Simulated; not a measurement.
Kinetic energies: the exact non-interacting value of the Kohn-Sham orbitals and orbital-free approximations, in hartree. Species: Mn+ [Ar] 3d5 4s1; Mg8+ [He] 2s2; Lu3+ [Xe] 4f14; Es39+ [Kr] 4d10 4f14; At2+ [Hg] 6p3. All-electron calculation, non-relativistic Kohn-Sham, exchange-only LDA, spin-polarised, spherical densities, point nucleus. Program: a radial shooting solver on a logarithmic mesh with Libxc functionals. Every spin shell is full or empty, so the densities are truly spherical. Functionals are evaluated on that one density, not self-consistently.

| functional | Mn+ | Mg8+ | Lu3+ | Es39+ | At2+ |
|---|---|---|---|---|---|
| exact | 1146.36 | 160.807 | 13839.6 | 29770.4 | 21251.7 |
| Thomas-Fermi | 1070.4 | 143.25 | 13166 | 28471 | 20292 |
| von Weizsacker | 603.83 | 141.56 | 5104.6 | 10106 | 7367.1 |
| TF + vW | 1674.2 | 284.81 | 18271 | 38577 | 27659 |
| TF + vW/9 | 1137.5 | 158.98 | 13734 | 29594 | 21111 |
| TF + vW/5 | 1191.1 | 171.57 | 14187 | 30492 | 21766 |
| LC94 | 1146.1 | 159.06 | 13833 | 29794 | 21259 |
| APBEK | 1147.2 | 159.12 | 13837 | 29799 | 21264 |
| revAPBEK | 1150.4 | 160.33 | 13857 | 29838 | 21292 |
| Perdew 92 | 1137.6 | 159.01 | 13735 | 29596 | 21112 |
| Thakkar | 1141.8 | 159.35 | 13728 | 29542 | 21084 |
| Pearson | 1131.0 | 152.58 | 13710 | 29541 | 21080 |
| LKT | 1437.5 | 240.17 | 16137 | 34336 | 24556 |
| PG1 | 1378.5 | 228.69 | 15631 | 33342 | 23826 |
| DePristo-Kress | 1145.3 | 157.08 | 13804 | 29727 | 21211 |
| Ernzerhof | 1142.6 | 162.08 | 13765 | 29660 | 21154 |

Time and hardware: 5 timed runs behind this needed 0.08 to 0.29 s of wall time each (median 0.19 s), on one thread of AMD EPYC 7R43. The hosts were shared with other jobs.
